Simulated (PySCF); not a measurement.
# Two-component Hartree-Fock for Pu⁷⁶⁺ (plutonium, charge +76)

Start: [Ar]. Calculated with PySCF 2.14 in an even-tempered Gaussian basis (17 s from 30 bohr⁻², ratio 2.4; 15 p from 39 bohr⁻², ratio 2.4; 4 d from 140 bohr⁻², ratio 2.6; 4 f from 210 bohr⁻², ratio 2.6): generalised Hartree-Fock with the X2C-1e Hamiltonian and a Gaussian nucleus; one run each with spin-orbit coupling (SO) switched off, then screened by Boettger's factors.

```tsv
spinor shell	electrons	ε, spin-free (eV)	ε, screened SO (eV)	weight of nominal j (screened SO)	rms radius, screened SO (bohr)
1s1/2	2	-129302.4	-129218.4	1.000	0.0148
2s1/2	2	-29808.4	-29783.3	1.000	0.0593
2p1/2	2	-25796.1	-29003.7	1.000	0.0495
3s1/2	2	-11711.9	-11704.5	1.000	0.145
3p1/2	2	-10541.9	-11386.8	1.000	0.136
3p3/2	4	-10541.9	-10237.1	1.000	0.152
```

Where does 2p3/2 lie, and what is the 2p spin-orbit splitting (screened SO)?

At -24675.8 eV, 4327.8 eV above 2p1/2.

| quantity | spin-free | screened SO |
| --- | --- | --- |
| E (hartree) | -22377.43823 | -22471.39088 |
| M_J | 0 | 0 |
| ⟨J²⟩ | 0.000 | 0.000 |
| ⟨L²⟩ | 0.000 | 0.172 |
| ⟨S²⟩ | 0.000 | 0.172 |

Breit and QED terms are absent; they matter most for the inner s and p1/2 levels.

Densities and radii are taken from the X2C orbitals without a picture-change correction, which distorts them close to the nucleus.

Without spin-orbit coupling the j labels of p, d and f shells carry no meaning; the spin-free column gives the mean over the occupied spinors of each nl shell.
